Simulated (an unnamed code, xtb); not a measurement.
# Two structures of CH2BFIn

Structure X is a doublet given by its coordinates and structure Y is `FB[CH][In]`, a doublet. Both are isolated molecules in the gas phase, relaxed with r2SCAN-D4/def2-SVP; the shapes shown needn't be the lowest conformers.

X (Å):

```xyz
6

C     0.5141   -0.6525   -0.6655
B     0.2483   -0.9163    0.6486
F    -2.9580   -0.7508    0.0803
In   -1.5921   -0.4836   -1.3341
H    -0.1011   -1.1372    1.7590
H     1.1896   -0.4931   -1.4991
```

Close contacts (Å): C1–B2 1.37, C1–In4 2.22, B2–In4 2.74, F3–In4 1.98, C1–H6 1.08, B2–H5 1.18.

Y (Å):

```xyz
6

C    -0.6708   -0.4726    0.4159
B    -2.0195    0.1826    0.3990
F    -3.1247   -0.6170    0.3267
In   -0.9951   -2.5372    1.2554
H     0.2775   -0.1133   -0.0004
H    -2.2302    1.3579    0.6272
```

Estimate which is lower in electronic energy at CCSD(T)/def2-SVP + ΔMP2/def2-TZVPP, and by roughly how much.

The CCSD(T)/def2-SVP + ΔMP2/def2-TZVPP calculation puts structure Y lower, by 28.4 kcal/mol.

The same difference at several levels:

```csv
level,geometry,E(Y) − E(X) (kcal/mol),departure from the last row (kcal/mol),"job, with rough time for the two"
r2SCAN-D4/def2-SVP,r2SCAN-D4/def2-SVP,−31.3,−2.9,"optimisation, 5.4 min"
HF/def2-SVP,r2SCAN-D4/def2-SVP,−39.9,−11.5,part of the CCSD(T) run
MP2/def2-SVP,r2SCAN-D4/def2-SVP,−23.0,+5.4,part of the CCSD(T) run
CCSD(T)/def2-SVP,r2SCAN-D4/def2-SVP,−29.6,−1.2,single point
CCSD(T)/def2-SVP + ΔMP2/def2-TZVPP,r2SCAN-D4/def2-SVP,−28.4,,"single point, 3.2 min"
```

The levels shown agree on the order. The largest departure from CCSD(T)/def2-SVP + ΔMP2/def2-TZVPP is that of HF/def2-SVP, 11.5 kcal/mol. Levels run at GFN2-xTB geometries aren't shown. The last row adds to CCSD(T) the change of the MP2 difference between the two basis sets, here +1.2 kcal/mol.

With harmonic frequencies from r2SCAN-D4/def2-SVP (ideal gas, rigid rotor, one conformer each, 298.15 K, 1 atm): on the last row, ΔE + ΔZPE = −27.7 kcal/mol. A mode under 50 cm⁻¹ makes harmonic enthalpies and free energies unreliable, so none is given.

Open shells are spin-unrestricted. The correlated steps freeze 7 core orbitals; the filled d shell of In is correlated, in a basis made for valence electrons. Atoms past krypton carry core potentials in the def2 sets and no spin–orbit term is included. Run with the unnamed code; the last row on 1 thread of Intel(R) Xeon(R) Processor @ 2.50GHz (Skylake/Cascade Lake) on a shared host.

Run times: 14 timed runs behind this (inputs of 6 atoms), on one thread of Intel Xeon at 2.5 GHz (Skylake/Cascade Lake). The machines were shared, so the times are rough. The unnamed code was a development build.
